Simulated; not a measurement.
Results of a calculation; reference values are marked as such.
Ir VI, 72 electrons, occupied as [Xe] 4f14 5d4. Code: a radial shooting solver on a logarithmic mesh with Libxc functionals. Model: scalar-relativistic Kohn-Sham, SCAN, spin-unpolarised, spherical densities, finite nucleus; meta-GGA in the generalised Kohn-Sham scheme; Fermi nuclear charge, rms radius 5.4032 fm.

Normalised radial functions P(r) = r R(r), r in bohr:

| r | 4f | 5p | 5d |
|---|---|---|---|
| 0.003355 | 0.0000 | 0.0159 | 0.0002 |
| 0.004511 | 0.0000 | 0.0256 | 0.0004 |
| 0.006113 | 0.0000 | 0.0414 | 0.0010 |
| 0.008219 | 0.0001 | 0.0649 | 0.0022 |
| 0.01105 | 0.0002 | 0.0991 | 0.0048 |
| 0.01498 | 0.0005 | 0.1471 | 0.0103 |
| 0.02013 | 0.0014 | 0.2038 | 0.0214 |
| 0.02707 | 0.0040 | 0.2590 | 0.0424 |
| 0.03669 | 0.0113 | 0.2869 | 0.0809 |
| 0.04932 | 0.0292 | 0.2445 | 0.1403 |
| 0.06632 | 0.0713 | 0.0954 | 0.2185 |
| 0.08916 | 0.1609 | -0.1486 | 0.2914 |
| 0.1208 | 0.3354 | -0.3726 | 0.3015 |
| 0.1625 | 0.6067 | -0.3544 | 0.1775 |
| 0.2184 | 0.9528 | 0.0071 | -0.0922 |
| 0.296 | 1.2751 | 0.4858 | -0.3856 |
| 0.398 | 1.4018 | 0.5509 | -0.4460 |
| 0.5351 | 1.2594 | 0.0051 | -0.1463 |
| 0.7252 | 0.9115 | -0.7755 | 0.3986 |
| 0.975 | 0.5299 | -1.1213 | 0.8349 |
| 1.311 | 0.2389 | -0.9041 | 0.9368 |
| 1.762 | 0.0775 | -0.4523 | 0.7150 |
| 2.388 | 0.0155 | -0.1287 | 0.3591 |
| 3.211 | 0.0017 | -0.0194 | 0.1131 |
| 4.317 | 0.0001 | -0.0012 | 0.0190 |
| 5.851 | 0.0000 | 0.0000 | 0.0013 |
| 7.867 | 0.0000 | 0.0000 | 0.0000 |

4f: eigenvalue -127.17 eV, 0 radial nodes, <r> = 0.533 bohr, 90 % of the charge inside 0.863 bohr. 5p: eigenvalue -117.93 eV, 3 radial nodes at r = 0.0751, 0.217, 0.536 bohr, <r> = 1.10 bohr, 90 % of the charge inside 1.59 bohr. 5d: eigenvalue -64.940 eV, 2 radial nodes at r = 0.200, 0.584 bohr, <r> = 1.42 bohr, 90 % of the charge inside 2.10 bohr.

Empty levels of this run are not shown, since the potential may be unsettled where no density lies.

Cost: the calculation behind this needed 0.14 s of wall time on one thread (processor not recorded).
